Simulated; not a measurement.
The numbers below are computed, except where a source is named.
Species: Yb3+. Configuration: [Xe] 4f13 (the NIST ground configuration). Code: a radial shooting solver on a logarithmic mesh with Libxc functionals. Model: scalar-relativistic Kohn-Sham, Wu-Cohen GGA, spin-unpolarised, spherical densities, point nucleus.

Unscreened Slater integrals over Kohn-Sham orbitals (eV).

F0(4f,4f): 34.765
F2(4f,4f): 16.298
F4(4f,4f): 10.182
F6(4f,4f): 7.3130
F0(4f,5p): 21.278
F2(4f,5p): 7.1053
G2(4f,5p): 3.6396
G4(4f,5p): 2.8078
F0(4f,5s): 24.085
G3(4f,5s): 4.3509
F0(4f,4d): 38.648
F2(4f,4d): 18.389
F4(4f,4d): 11.707
G1(4f,4d): 21.501
G3(4f,4d): 13.523
G5(4f,4d): 9.5658
F0(5p,5p): 17.643
F2(5p,5p): 9.5140
F0(5p,5s): 18.931
G1(5p,5s): 12.607
F0(5p,4d): 22.173
F2(5p,4d): 5.9923
G1(5p,4d): 1.6223
G3(5p,4d): 1.5821
F0(5s,5s): 20.641
F0(5s,4d): 25.370
G2(5s,4d): 2.5845
F0(4d,4d): 43.869
F2(4d,4d): 22.263
F4(4d,4d): 14.890

Derived for the open shells (J is the average intra-shell exchange parameter used in DFT+U). 4f: F4/F2 = 0.625, F6/F2 = 0.449, J = (286 F2 + 195 F4 + 250 F6)/6435 = 1.317 eV.

The calculation behind this took 0.14 s of wall time on one thread (processor not recorded).
